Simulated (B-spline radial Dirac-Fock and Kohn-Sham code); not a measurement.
## Elastic scattering of 705 eV electrons by the free darmstadtium atom

Model: relativistic (Dirac) partial waves in the static field of the Dirac-Fock atom with Furness-McCarthy exchange, without polarisation or absorption potentials. Program: an atomic code on a B-spline grid.

| θ (°) | dσ/dΩ (a₀²/sr) | Sherman function |
| --- | --- | --- |
| 5 | 73.2 | -0.002 |
| 10 | 23.1 | -0.005 |
| 15 | 6.40 | 0.002 |
| 20 | 3.11 | 0.038 |
| 25 | 2.39 | 0.060 |
| 30 | 1.72 | 0.059 |
| 35 | 0.942 | 0.031 |
| 40 | 0.350 | -0.095 |
| 45 | 0.136 | -0.422 |
| 50 | 0.266 | -0.141 |
| 55 | 0.533 | 0.024 |
| 60 | 0.707 | 0.097 |
| 65 | 0.666 | 0.156 |
| 70 | 0.443 | 0.239 |
| 75 | 0.179 | 0.409 |
| 80 | 0.0266 | 0.695 |
| 85 | 0.0546 | -0.745 |
| 90 | 0.221 | -0.396 |
| 95 | 0.406 | -0.273 |
| 100 | 0.492 | -0.224 |
| 105 | 0.430 | -0.209 |
| 110 | 0.262 | -0.229 |
| 115 | 0.0897 | -0.333 |
| 120 | 0.00612 | -0.873 |
| 125 | 0.0434 | 0.246 |
| 130 | 0.155 | 0.118 |
| 135 | 0.252 | 0.078 |
| 140 | 0.258 | 0.064 |
| 145 | 0.166 | 0.065 |
| 150 | 0.0456 | 0.076 |
| 155 | 0.00731 | -0.522 |
| 160 | 0.136 | -0.071 |
| 165 | 0.436 | -0.029 |
| 170 | 0.819 | -0.014 |
| 175 | 1.14 | -0.006 |

The total elastic cross section is 12.2 a₀², the first transport cross section 3.33 a₀² and the second, weighted with (3/2) sin²θ, 4.25 a₀². The mean deflection is ⟨1 − cos θ⟩ = 0.274, and 13 % of the collisions scatter beyond 90°.

On this grid of angles the cross section has minima near 45°, 80°, 120°, 155°, from interference among the few low partial waves with large phase shifts.

Values without a named source are computed, but for edge energies of neutral atoms, which are taken from tables.
